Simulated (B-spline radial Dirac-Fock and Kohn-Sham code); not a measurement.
**Lr 4d5/2: cross section and angular parameters**

System: the Lr atom, 1s2 2s2 2p6 3s2 3p6 3d10 4s2 4p6 4d10 4f14 5s2 5p6 5d10 5f14 6s2 6p6 7s2 7p1; threshold 1109.0 eV (orbital energy of the model). Method: Dirac-Hartree-Slater photoionisation with a Latter tail; cross sections with all multipoles, angular parameters from the dipole term and its interference with E2. Computed with a radial finite-basis atomic code.

For linearly polarised light dσ/dΩ = σ/(4π) [1 + β P₂(cos θ) + (δ + γ cos²θ) sin θ cos φ], with θ from the polarisation vector and φ the angle between the beam and the projection of the electron momentum on the plane normal to the polarisation.

```tsv
hν (eV)	σ (kb)	β	γ	δ
1253.6	320	-0.155	-0.140	0.084
1260	?	?	?	?
1486.9	277	0.344	0.155	0.179
2000	192	0.903	0.198	0.044
2020	189	0.916	0.191	0.042
2080	181	0.951	0.170	0.036
2380	146	1.087	0.070	0.017
2830	108	1.210	-0.030	0.010
2984.4	97.3	1.239	-0.049	0.010
9251.7	6.59	1.324	0.806	0.098
10200	5.00	1.303	0.955	0.111
11400	3.63	1.276	1.131	0.128
12400	2.84	1.253	1.268	0.143
12800	2.58	1.244	1.321	0.148
13200	2.35	1.236	1.372	0.154
```

Q: Give the values at 1260 eV.

A: σ = 319 kb, β = -0.143, γ = -0.143, δ = 0.104.
